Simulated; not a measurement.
The numbers below are computed, except where a source is named.
Og I, 118 electrons, occupied as [Rn] 5f14 6d10 7s2 7p5.75 7d0.25 (fractional occupations, a model configuration). Level of theory: Dirac Kohn-Sham, exchange-only LDA, spin-unpolarised, spherical densities, finite nucleus; open shells are shared between the two j in proportion to 2j + 1; Fermi nuclear charge, rms radius 6.14 fm (estimated from 0.836 A^(1/3) + 0.57 fm) (a radial shooting solver on a logarithmic mesh with Libxc functionals).

Unscreened Slater integrals over Kohn-Sham orbitals (cm^-1). Large and small components are both included. Empty in this configuration: 6f5/2.

integral            value
F0(7d5/2,7d5/2)    6717.8
F2(7d5/2,7d5/2)    3696.7
F4(7d5/2,7d5/2)    2466.2
F0(7d5/2,7d3/2)    6735.2
F2(7d5/2,7d3/2)    3692.6
G2(7d5/2,7d3/2)    3692.4
G4(7d5/2,7d3/2)    2461.2
F0(7d5/2,7p3/2)    8563.9
F2(7d5/2,7p3/2)    269.35
G1(7d5/2,7p3/2)    62.093
G3(7d5/2,7p3/2)    36.813
F0(7d5/2,7p1/2)    8568.6
G3(7d5/2,7p1/2)    10.301
F0(7d5/2,6f5/2)    5509.8
F2(7d5/2,6f5/2)    2849.7
F4(7d5/2,6f5/2)    1845.8
G1(7d5/2,6f5/2)    3279.3
G3(7d5/2,6f5/2)    2079.0
G5(7d5/2,6f5/2)    1488.1
F0(7d3/2,7d3/2)    6753.1
F2(7d3/2,7d3/2)    3688.8
F0(7d3/2,7p3/2)    8680.6
F2(7d3/2,7p3/2)    305.32
G1(7d3/2,7p3/2)    95.013
G3(7d3/2,7p3/2)    55.941
F0(7d3/2,7p1/2)    8688.1
G1(7d3/2,7p1/2)    28.289
F0(7d3/2,6f5/2)    5515.7
F2(7d3/2,6f5/2)    2835.6
G1(7d3/2,6f5/2)    3255.8
G3(7d3/2,6f5/2)    2063.0
F0(7p3/2,7p3/2)     67162
F2(7p3/2,7p3/2)     36165
F0(7p3/2,7p1/2)     76821
G2(7p3/2,7p1/2)     31619
F0(7p3/2,6f5/2)    5955.9
F2(7p3/2,6f5/2)    60.769
G2(7p3/2,6f5/2)  0.087767
G4(7p3/2,6f5/2)  0.054887
F0(7p1/2,7p1/2)     94840
F0(7p1/2,6f5/2)    5955.9
G2(7p1/2,6f5/2)  0.015410
F0(6f5/2,6f5/2)    4904.1
F2(6f5/2,6f5/2)    2874.3
F4(6f5/2,6f5/2)    1960.9

The run behind this took 0.25 s (wall time) on one thread (processor not recorded).
